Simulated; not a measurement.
`[CH3][Sn]([F])([F])[I]` + `C1CO1` → `CC1CO1` + `[F][SnH]([F])[I]` at 600 K and 1 bar (formal exchange of groups at a C–Sn bond).

Calculated with an electronic-structure code (gas phase, PBE0-D4/def2-TZVP geometries, no zero-point term in ΔE). CCSD(T)/CBS adds triple-zeta CCSD(T) − MP2 to the extrapolated MP2 energy (def2 sets, frozen cores). Elements past krypton have def2 core potentials. For I, Sn outer-core shells are correlated without core-valence functions, which leaves a few kJ/mol of doubt a bond.

```csv
species,CCSD(T)/CBS energy (Eh),H − E (kJ/mol),S (J/(mol·K))
`[CH3][Sn]([F])([F])[I]`,-751.03849,168.7,489.2
`C1CO1`,-153.62649,182.3,287.0
`CC1CO1`,-192.89474,269.0,345.7
`[F][SnH]([F])[I]`,-711.75729,75.5,415.3
```

H − E and S are ideal-gas, rigid-rotor, harmonic terms from PBE0-D4/def2-TZVP, for one conformer and one mirror image of each species. 1 Eh = 2625.50 kJ/mol, R = 8.31446 J/(mol·K).

Question: By hand: ΔE, ΔH, ΔS and ΔG.

Answer: ΔE = (-192.89474) + (-711.75729) − (-751.03849) − (-153.62649) = 0.01295 Eh = 34.0 kJ/mol. Δ(H − E) = 269.0 + 75.5 − 168.7 − 182.3 = -6.5, so ΔH = 27.5 kJ/mol. ΔS = 345.7 + 415.3 − 489.2 − 287.0 = -15.2 J/(mol·K). ΔG = 27.5 − 600 × (-15.2)/1000 = 36.6 kJ/mol.

Question: By hand: the equilibrium constant, and the temperature at which ΔG would vanish if ΔH and ΔS stayed fixed.

Answer: log₁₀ K = −ΔG/(RT ln 10) = -3.2. ΔH and −TΔS have one sign here, so there is no such temperature.

ΔH outweighs TΔS. A doubt of 5 kJ/mol in ΔE shifts log₁₀ K by 0.4 here. Other conformers and mirror images would add mixing entropy, several J/(mol·K) or more a flexible species. Modes under 60 cm⁻¹, often nearly free rotors, make the harmonic entropy too high. These are equilibria of isolated gas molecules and say nothing of rates. Largest T1 diagnostic: 0.013 (customary marks: 0.02 for closed shells, 0.045 for open ones).

Wall times of runs on species here (5 to 10 atoms): PBE0-D4/def2-TZVP relaxation (4 runs), 6.5 to 32 s each; PBE0-D4/def2-TZVP vibrational analysis (4 runs), 15 s to 3.2 min each. They ran on 2 to 4 threads of AMD EPYC 7R13 or Arm Neoverse V2 (where recorded). Some hosts were shared, so the times are rough. The program was a development build.
